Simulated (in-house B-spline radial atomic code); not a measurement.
Ionisation energies along the 21-electron series, configuration [Ar] 3d3, as differences of self-consistent energies. Dirac energy differences include first-order Breit, QED and recoil terms. NIST's values go from ground level to ground level; the uncertainty of those that are theory runs from under 0.1 % in few-electron ions to several per cent in heavy many-electron ones. Computed with an all-electron radial atomic-structure program (B-spline basis): Dirac-Hartree-Fock, average of the configuration, finite nuclei.

For ions that NIST doesn't list, the configuration is carried over from the isoelectronic series.

| ion | configuration after | ionisation energy (eV) | IE/(q+1)² (eV) | Breit and QED recoil part (eV) | tabulated value (eV) | tabulated kind | computed minus tabulated (eV) |
| --- | --- | --- | --- | --- | --- | --- | --- |
| Fm79+ | [Ar] 3d2 | 10687.7 | 1.67 | -10.01 | 10860 | tabulated theory | -172 |
| Md80+ | [Ar] 3d2 | 10949.8 | 1.6689 | -10.392 | 11130 | tabulated theory | -180 |
| No81+ | [Ar] 3d2 | 11215.1 | 1.6679 | -10.784 | 11410 | tabulated theory | -195 |
| Lr82+ | [Ar] 3d2 | 11483.8 | 1.667 | -11.185 | 11680 | tabulated theory | -196 |
| Rf83+ | [Ar] 3d2 | 11755.8 | 1.6661 | -11.597 | 11960 | tabulated theory | -204 |
| Db84+ | [Ar] 3d2 | 12031.1 | 1.6652 | -12.019 | 12250 | tabulated theory | -219 |
| Sg85+ | [Ar] 3d2 | 12309.8 | 1.6644 | -12.452 | 12540 | tabulated theory | -230 |
| Bh86+ | [Ar] 3d2 | 12591.8 | 1.6636 | -12.895 | 12830 | tabulated theory | -238 |
| Hs87+ | [Ar] 3d2 | 12877.1 | 1.6628 | -13.348 | 13130 | tabulated theory | -253 |
| Mt88+ | [Ar] 3d2 | ? | ? | ? | ? | tabulated theory | ? |
| Ds89+ | [Ar] 3d2 | 13457.9 | 1.6615 | -14.289 | 13700 | tabulated theory | -242 |
| Rg90+ | [Ar] 3d2 | 13753.3 | 1.6608 | -14.775 | - | - | - |
| Cn91+ | [Ar] 3d2 | ? | ? | ? | - | - | - |
| Fl93+ | [Ar] 3d2 | 14660.0 | 1.6591 | -16.294 | - | - | - |
| Mc94+ | [Ar] 3d2 | ? | ? | ? | - | - | - |
| Lv95+ | [Ar] 3d2 | 15281.4 | 1.6581 | -17.356 | - | - | - |
| Ts96+ | [Ar] 3d2 | 15597.2 | 1.6577 | -17.902 | - | - | - |
| Og97+ | [Ar] 3d2 | 15916.4 | 1.6573 | -18.457 | - | - | - |

Question: Fill in the row of Mt88+.

Answer: ionisation energy (eV): 13165.8; IE/(q+1)² (eV): 1.6621; Breit and QED recoil part (eV): -13.813; tabulated value (eV): 13400; computed minus tabulated (eV): -234.

Question: Fill in the row of Cn91+.

Answer: ionisation energy (eV): 14052.1; IE/(q+1)² (eV): 1.6602; Breit and QED recoil part (eV): -15.271.

Question: Fill in the row of Mc94+.

Answer: ionisation energy (eV): 14969.0; IE/(q+1)² (eV): 1.6586; Breit and QED recoil part (eV): -16.82.

Where a p, d or f electron is removed, the computed value is a mean over both j, so it misses the tabulated one by a part of the spin-orbit splitting; averaging over terms and missing correlation add to the gap, relatively most at low charge.

Timing: 36 timed runs behind this took 0.32 to 0.89 s of wall time each (median 0.53 s), on one thread (processor not recorded).
